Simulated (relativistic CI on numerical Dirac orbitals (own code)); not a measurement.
Lv⁹⁹⁺: q coefficients and field-shift factors

Calculated at this level of theory: Dirac-Coulomb-Breit CI, separate exchange-only KLI orbitals for each configuration, derivatives by finite differences, unscaled Slater integrals, QED left out (own radial code, finite nucleus).

CI space (outside the closed core [Ne]): 3s²3p⁵, 3s²3p⁴3d, 3s3p⁶, 3s3p⁵3d, 3s3p⁴3d², 3p⁶3d, 3p⁵3d², 3p⁴3d³. Double excitations out of closed p, d and f shells are left out; levels of such configurations are missing from the list, as are those of other unlisted configurations, and high levels can miss mixing partners.

With x = (α/α₀)² − 1 an excitation energy changes as ω = ω₀ + qx; K = 2q/ω₀ is the relative enhancement. Terms are leading LS components, so labels can repeat. The field-shift factor is F = δν/δ⟨r²⟩ for the transition from the lowest level.

Lowest level 3s²3p⁵ ²P°3/2.

```csv
Level,ω₀ (cm⁻¹),q (cm⁻¹),F (GHz/fm²)
3s²3p⁴3d ²D3/2,3472042,499000,1310
3s²3p⁴3d ⁴D5/2,3568659,483200,1330
3s²3p⁴3d ²F7/2,3572299,450100,1340
3s²3p⁴3d ⁴P1/2,3585128,504100,1270
3s²3p⁴3d ²D3/2,3901741,514500,1390
3s²3p⁴3d ²F7/2,8501136,5.79e+06,3220
3s²3p⁴3d ⁴F9/2,8517094,5.773e+06,3270
3s²3p⁴3d ²P1/2,8679538,5.842e+06,3020
3s²3p⁴3d ²D5/2,8961041,5.843e+06,3270
3s²3p⁴3d ²P3/2,9066415,5.856e+06,3280
3s²3p⁴3d ²D5/2,9128439,5.858e+06,3210
3s²3p⁵ ²P°1/2,29257459,5.547e+07,-140000
3s3p⁶ ²S1/2,32347577,5.516e+07,-358000
3s²3p⁴3d ⁴D1/2,32582089,5.566e+07,-212000
3s²3p⁴3d ⁴F3/2,32678976,5.586e+07,-138000
3s²3p⁴3d ²G7/2,32745567,5.576e+07,-138000
3s²3p⁴3d ⁴F5/2,32755523,5.584e+07,-138000
3s²3p⁴3d ²D5/2,33284289,5.604e+07,-139000
3s²3p⁴3d ²D3/2,33351305,5.606e+07,-139000
3s²3p⁴3d ²P1/2,33557026,5.571e+07,-246000
3s3p⁵3d ⁴P°1/2,35890136,5.496e+07,-541000
3s3p⁵3d ⁴P°3/2,36049226,5.496e+07,-541000
3s3p⁵3d ²F°7/2,36120987,5.494e+07,-541000
```

At this charge energies of transitions that change n are usually good to better than 1 %, and those within a shell (Δn = 0) to a few per cent.

(1) Which transition from the lowest level has the largest |K|?

Answers

(1) 3s²3p⁵ ²P°1/2 at 29257459 cm⁻¹, K = 3.79.
